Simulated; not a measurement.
**Worked example: C2H6SZn + C3H8S → CH4S2Zn + C4H10**

Gas-phase species: C2H6SZn `C[S][Zn][CH3]`, singlet; C3H8S (1-propanethiol) `CCCS`, singlet; CH4S2Zn `C[S][Zn][SH]`, singlet; C4H10 (butane) `CCCC`, singlet. The partners trade CH3 for SH: Zn–CH3 and C–SH bonds give way to Zn–SH and C–CH3.

Shapes, held fixed at every level: PBE0-D4/def2-TZVP. Flexible molecules stand in one conformer, not always the lowest. Programs: an electronic-structure code. Electronic energies: no zero-point or thermal term.

At wB97X-V/def2-TZVPP; 1 Eh = 2625.50 kJ/mol:

| species | energy (Eh) |
| --- | --- |
| C2H6SZn | -2257.227727 |
| C3H8S | -517.292146 |
| CH4S2Zn | -2616.097278 |
| C4H10 | -158.466485 |

Task: Work out ΔE of the reaction at this level.

Result: 
1. Products less reactants: (-2616.097278) + (-158.466485) − [(-2257.227727) + (-517.292146)] = -0.043890 Eh = -115.2 kJ/mol.

Other levels give -139.4 (HF/def2-TZVPP) to -108.2 kJ/mol (PBE-D4/def2-TZVPP). No measured value is set beside it here. Relativity is left out for Zn.

Run times: 31 timed runs behind this (inputs of 8 to 14 atoms) took 2 s to 3.1 min of wall time each (median 4.9 s), on 1 to 4 threads of Arm Neoverse V2 or Intel Xeon Platinum 8488C (where recorded), plus one NVIDIA H100 GPU for one of the runs. Some hosts and some GPUs were shared, so the times are rough. The program was a development build.
